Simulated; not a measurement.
All-electron atom: the rutherfordium ion Rf2+ in [Rn] 5f12 6d1 7s1 7p2 (not the ground configuration). All-electron calculation, Dirac Kohn-Sham, PBEsol, spin-unpolarised, spherical densities, point nucleus; open shells are shared between the two j in proportion to 2j + 1. Program: a radial shooting solver on a logarithmic mesh with Libxc functionals.

Unscreened Slater integrals over Kohn-Sham orbitals (eV). Large and small components are both included.

\begin{tabular}{lr}
integral & value \\ \hline
F0(7p3/2,7p3/2) & 6.9782 \\
F2(7p3/2,7p3/2) & 3.8867 \\
F0(7p3/2,7p1/2) & 7.4491 \\
G2(7p3/2,7p1/2) & 3.7592 \\
F0(7p3/2,6d5/2) & 8.2553 \\
F2(7p3/2,6d5/2) & 3.2031 \\
G1(7p3/2,6d5/2) & 1.5646 \\
G3(7p3/2,6d5/2) & 1.2861 \\
F0(7p3/2,7s1/2) & 7.8154 \\
G1(7p3/2,7s1/2) & 3.9389 \\
F0(7p1/2,7p1/2) & 8.1037 \\
F0(7p1/2,6d5/2) & 9.3112 \\
G3(7p1/2,6d5/2) & 2.2523 \\
F0(7p1/2,7s1/2) & 8.6427 \\
G1(7p1/2,7s1/2) & 5.7972 \\
F0(6d5/2,6d5/2) & 12.168 \\
F2(6d5/2,6d5/2) & 6.5321 \\
F4(6d5/2,6d5/2) & 4.3841 \\
F0(6d5/2,7s1/2) & 10.348 \\
G2(6d5/2,7s1/2) & 3.8490 \\
F0(7s1/2,7s1/2) & 9.3654 \\
\end{tabular}

Cost: the run behind this took 0.25 s (wall time) on one thread (processor not recorded).
